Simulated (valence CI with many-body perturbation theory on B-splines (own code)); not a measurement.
Which ion has this spectrum?

A relativistic CI+MBPT calculation for an atom or ion with 32 electrons gives these levels (× 10³ cm⁻¹):

```
J  Parity       E     g
0    even    0.00      
1    even  3935.9  1.49
2    even  3986.6  1.16
2     odd  5327.0  1.51
1     odd  5501.7  1.11
2     odd  5936.0  0.75
1     odd  6178.0  0.84
2     odd  6842.8  1.28
3     odd  6857.7  1.10
1    even  7342.7  0.47
2    even  7393.9  1.11
2    even  7963.4  1.32
0    even  8076.8      
3    even  8216.3  1.33
```

The energies are calculated, and their last digits are not significant.

(1) Which is it?
A. Lr71+
B. Cf66+
C. Fm68+
D. Bk65+

Results:

(1) C. Fm68+, ground level (4s^2 4p1/2^2) J=0.

The run behind this took 3.5 min on one thread of Arm Neoverse V1. The host was shared with other jobs.
